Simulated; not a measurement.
`O=CSB[SiH3]` and `C=CSC=O` differ in one atom or group.

PBE0-D4/def2-TZVP geometries, multiplicity 1. Each molecule was computed in one conformer, which needn't be the lowest.

```tsv
property	`O=CSB[SiH3]`
HOMO energy (ωB97M-V/def2-TZVPP) / eV	-10.18
HOMO energy (PBE0/def2-TZVPP) / eV	-7.98
LUMO energy (PBE0/def2-TZVPP) / eV	-2.43
HOMO–LUMO gap (PBE/def2-TZVPP) / eV	3.24
LUMO energy (PBE/def2-TZVPP) / eV	-3.36
size of the dipole moment (PBE/def2-TZVPP) / D	1.68
```

Q: What does the change do to each property? (Estimate.)

A: the program gave:
```
                                      property  `C=CSC=O`  shift
         HOMO energy (ωB97M-V/def2-TZVPP) / eV      -9.17   1.01
            HOMO energy (PBE0/def2-TZVPP) / eV      -7.12   0.86
            LUMO energy (PBE0/def2-TZVPP) / eV      -1.24   1.19
           HOMO–LUMO gap (PBE/def2-TZVPP) / eV       3.85   0.61
             LUMO energy (PBE/def2-TZVPP) / eV      -2.25   1.11
size of the dipole moment (PBE/def2-TZVPP) / D       1.53  -0.15
```

With PBE0 the HOMO rises by 0.86 eV and the LUMO rises by 1.19 eV, so the gap widens by about 0.33 eV. PBE moves the HOMO by 0.51 eV and ωB97M-V by 1.01 eV. Dipoles are sizes alone; their direction can turn.

Positive LUMOs are unbound, so they and the gaps depend on the basis.

Wall-clock times of runs on species here (9 to 10 atoms): PBE0-D4/def2-TZVPP single point (2 runs), 1.6 to 4.4 s each on 2 to 4 threads; PBE0-D4/def2-TZVP vibrational analysis, 3.2 min on 2 threads. They ran on AMD EPYC 9R45 or Arm Neoverse V1. The hosts were shared with other jobs. The program was a development build.
